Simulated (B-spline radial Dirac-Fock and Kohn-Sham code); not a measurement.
Internal conversion coefficients of Cf at 50 keV

Z = 98 (californium), transition energy 50 keV. These are calculated numbers from a radial atomic solver; the model is a Dirac-Hartree-Slater potential of the neutral atom with a Latter tail (no hole, which puts coefficients of high multipoles low close above an edge), finite nucleus with surface currents. The K shell is not open to conversion at this energy. Subshells that would emit electrons below 1 keV are left out.

Input of the calculation (task.json; shells as n, l, electrons):

```json
{"items": [{
  "Z": 98,
  "q": 0,
  "cfg": [[1, 0, 2], [2, 0, 2], [2, 1, 6], [3, 0, 2], [3, 1, 6], [3, 2, 10], [4, 0, 2], [4, 1, 6], [4, 2, 10], [4, 3, 14], [5, 0, 2], [5, 1, 6], [5, 2, 10], [5, 3, 10], [6, 0, 2], [6, 1, 6], [7, 0, 2]],
  "A": 251,
  "rrms": 5.8435,
  "do": "conversion",
  "gamma": [50],
  "edges": {"L1": 26010.0, "L2": 25108.0, "L3": 19907.0, "M1": 6761.0, "M2": 6345.0, "M3": 5116.0, "M4": 4484.0, "M5": 4247.0, "N1": 1813.0, "N2": 1620.0, "N3": 1292.0, "N4": 991.0, "N5": 930.0, "N6": 538.0, "N7": 520.0, "O1": 416.0, "O2": 341.0, "O3": 245.0, "O4": 137.0, "O5": 122.0, "P1": 60.34}
}]}
```

Run with: `python xray2_run.py task.json out`

| subshell | electron energy (keV) | E1 | E4 | E5 | M1 | M4 |
| --- | --- | --- | --- | --- | --- | --- |
| L1 | 23.99 | 0.186 | 3110 | 29600 | 43.5 | 152000 |
| L2 | 24.89 | 0.240 | 179000 | 2.15e+06 | 5.76 | 10300 |
| L3 | 30.09 | 0.245 | 138000 | 1.86e+06 | 0.203 | 2.86e+06 |
| M1 | 43.24 | 0.0473 | 2370 | 38500 | 10.6 | 118000 |
| M2 | 43.66 | 0.0491 | 101000 | 2.03e+06 | 1.57 | 9640 |
| M3 | 44.88 | 0.0542 | 58700 | 1.04e+06 | 0.0550 | 1.32e+06 |
| M4 | 45.52 | 0.0101 | 60000 | 4.23e+06 | 0.00626 | 21200 |
| M5 | 45.75 | 0.0113 | 62700 | 3.68e+06 | 0.00315 | 226000 |
| N1 | 48.19 | 0.0134 | 881 | 16400 | 2.98 | 42100 |
| N2 | 48.38 | 0.0131 | 33000 | 740000 | 0.441 | 3500 |
| N3 | 48.71 | 0.0145 | 18200 | 344000 | 0.0154 | 415000 |
| N4 | 49.01 | 0.00291 | 20300 | 1.52e+06 | 0.00193 | 7610 |
| N5 | 49.07 | 0.00327 | 21200 | 1.31e+06 | 0.000958 | 76800 |
| N6 | 49.46 | 0.000106 | 46.0 | 30500 | 2.99e-05 | 198 |
| N7 | 49.48 | 0.000125 | 127 | 41200 | 2.40e-05 | 130 |
| total |  | 0.905 | 724000 | 2.01e+07 | 66.2 | 5.42e+06 |

Q: For a pure E4 transition, what fraction of decays emits a photon?

A: 1/(1 + α) = 1.38e-06 with the total α = 724000; the total includes the outer subshells that are not listed.
